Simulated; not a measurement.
Input (SVWN5/def2-TZVPD):

Input:
```yaml
crystal:
  periodic: [false, false, false]
  atoms:
    - {symbol: F, position_ang: [-1.12968485, -0.21998396, 0.01408414]}
    - {symbol: C, position_ang: [-0.02344835, 0.49606341, 0.02044072]}
    - {symbol: F, position_ang: [1.14531708, -0.11072499, -0.02771129]}
basis:
  gaussian:
    orbitals: def2-TZVPD
hamiltonian:
  xc: {name: SVWN5}
total_charge: -1
magnetization: {spin_polarized: true, initial_magnetization: 1}
```

Output:

```
WARN dft: RAYON_NUM_THREADS=1 ignored (pool sized by the plan → 1); use --threads N
Functional definition: SVWN5
integrals: 0.02 GiB planned
568 factors; their error is unknown
mean field: 0.31 GiB planned
mean field evaluation 1: about -6417.3550 eV, gradient 5.0e1 eV
mean field evaluation 2: about -6402.1211 eV, gradient 9.7e1 eV
mean field evaluation 4: about -6422.3953 eV, gradient 2.3e1 eV
mean field evaluation 8: about -6426.8580 eV, gradient 4.7e-2 eV
mean field evaluation 16: about -6426.8510 eV, gradient 3.2e-5 eV
mean field evaluation 32: about -6424.2645 eV, gradient 1.5e1 eV
mean field evaluation 64: about -6425.7799 eV, gradient 1.7e0 eV
mean field -6426.85100603 eV, -236.1824181954 hartree, gradient 1.6e-5 eV, S^2 0.755805; 8 other end points of the search recorded, 0 dependent functions left out
reference -6426.85103512 eV, -236.1824192647 hartree; 13, 12 occupied and 104, 105 virtual orbitals, 568 factors
Total energy: -6426.85103512 eV, -236.1824192647 hartree
```
